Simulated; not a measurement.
Results of a calculation; reference values are marked as such.
All-electron atom: the radium ion Ra2+ in [Xe] 4f14 5d10 6p6 5f2 (not the ground configuration). Level of theory: Dirac Kohn-Sham, PBE, spin-unpolarised, spherical densities, finite nucleus; open shells are shared between the two j in proportion to 2j + 1; Fermi nuclear charge, rms radius 5.7211 fm (a radial shooting solver on a logarithmic mesh with Libxc functionals).

Normalised radial functions P(r) = r R(r) (large component), r in bohr:

```
   r/bohr * 5d5/2, o 6p1/2, + 5f7/2 (the largest magnitude, 1.14, reaches the edge; | marks zero, & curves that meet)
 0.002247                             &
 0.002616                             &
 0.003046                             &o
 0.003545                             &o
 0.004128                             &o
 0.004805                             &o
 0.005594                             &o
  0.00646                             &o
 0.007521                             &o
 0.008755                             & o
  0.01019                             & o
  0.01187                             & o
  0.01381                             &  o
  0.01608                             +* o
  0.01872                             +* o
  0.02179                             +*  o
  0.02537                             + * o
  0.02954                             + * o
  0.03439                             +  &
  0.04003                             +  o*
   0.0466                             + o  *
  0.05425                             &      *
  0.06316                            o|+      *
  0.07353                          o  |+       *
   0.0856                         o   |+        *
  0.09965                        o    | +       *
    0.116                        o    |  +     *
   0.1351                         o   |   + *
   0.1572                            o| *  +
    0.183                          *  | o   +
   0.2131                     *       |    o+
   0.2481                *            |      &
   0.2888              *              |      &
   0.3362               *             |   o +
   0.3914                    *        o   +
   0.4556                        o   *| +
   0.5304                    o      + |       *
   0.6175                  o     +    |                *
   0.7189                    o+       |                       *
   0.8302                  +      o   |                          *
   0.9665               +             |  o                       *
    1.125              +              |          o            *
     1.31             +               |                o *
    1.525             +               |            *      o
    1.775             +               |       *           o
    2.067               +             |    *            o
    2.406                +            | *           o
    2.801                  +          |*        o
    3.261                    +        *     o
    3.796                      +      *  o
    4.419                        +    * o
    5.144                         +   *o
    5.989                           + &
    6.972                            +&
    8.117                            +&
```

5d5/2: eigenvalue -81.604 eV, 2 radial nodes at r = 0.168, 0.467 bohr, <r> = 1.01 bohr, 90 % of the charge inside 1.48 bohr. 6p1/2: eigenvalue -34.843 eV, 4 radial nodes at r = 0.0564, 0.166, 0.390, 0.908 bohr, <r> = 1.88 bohr, 90 % of the charge inside 2.70 bohr. 5f7/2: eigenvalue -9.804 eV, 1 radial node at r = 0.492 bohr, <r> = 2.16 bohr, 90 % of the charge inside 3.66 bohr.

Run time: the calculation behind this took 0.19 s (wall time) on one thread (processor not recorded).
